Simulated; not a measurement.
Consider the silylene formation by 1,1-elimination: `C=C[Si](O)(O)F` → `C=CF` + `O[Si]O`.

Gas-phase electronic energies from the program, PBE0-D4/def2-TZVP geometries. CBS: MP2 limit from def2 TZ/QZ plus the TZ coupled-cluster correction, frozen cores. This one scheme is used for every species. Each species was taken in one conformer, which may not be the lowest.

`C=C[Si](O)(O)F`:

Cartesian coordinates in Å:
```
C 1.305 0.951 -1.026
C 0.245 1.090 -0.235
Si -0.678 -0.352 0.431
O -0.109 -1.786 -0.106
O -0.597 -0.314 2.051
F -2.204 -0.250 -0.040
H 1.679 -0.029 -1.308
H 1.848 1.806 -1.420
H -0.085 2.094 0.023
H -0.486 -2.139 -0.913
H -0.919 -1.071 2.542
```

`C=CF`:

Z-matrix (Å, degrees):
```
C
C 1 1.316
H 1 1.081 2 119.2
H 1 1.082 2 121.6 3 -180.0
F 2 1.336 1 122.3 3 180.0
H 2 1.084 1 125.7 3 0.0
```

`O[Si]O`:

Cartesian coordinates in Å:
```
O 0.990 -0.275 -1.065
Si 0.298 -0.902 0.285
O -0.726 0.350 0.671
H 0.704 0.601 -1.346
H -1.266 0.226 1.455
```

```csv
species,MP2/def2-QZVPP energy (Eh)
`C=C[Si](O)(O)F`,-618.36269
`C=CF`,-177.58811
`O[Si]O`,-440.62387
```

**Question.** Work out ΔE.

**Answer.** ΔE = (-177.58811) + (-440.62387) − (-618.36269) = 0.15071 Eh = +395.7 kJ/mol. CCSD(T)/CBS gives +378.8 kJ/mol.

Largest T1 diagnostic among the species: 0.015.

Leaving LDA and LC-ωPBE aside and taking each functional with its dispersion term where it has one, the values, not all of them listed here, spread over 56.7 kJ/mol, from BLYP-D4 to r2SCAN0-D4. LDA lies +30.8 kJ/mol from PBE without D4. The D4 term adds +17.6 kJ/mol with B3LYP and +9.6 kJ/mol with PBE0; it sums over pairs of atoms, weighted by their polarisabilities, and B3LYP, whose exchange is more repulsive, gets the larger term.

B3LYP here is the variant with VWN-RPA as its local correlation; programs differ in this.

Wall times of runs on species here (5 to 11 atoms): PBE0-D4/def2-TZVP relaxation (3 runs), 5.5 to 45 s each on 2 to 4 threads; MP2/def2-QZVPP single point (2 runs), 5.5 to 26 s each on 2 to 4 threads; PBE0-D4/def2-TZVP vibrational analysis (3 runs), 16 s to 3 min each on 2 to 4 threads; CCSD(T)/def2-QZVPP single point, 2.1 min on 2 threads. The processor was Arm Neoverse V1 (where recorded). Some hosts were shared, so the times are rough. The program was a development build.
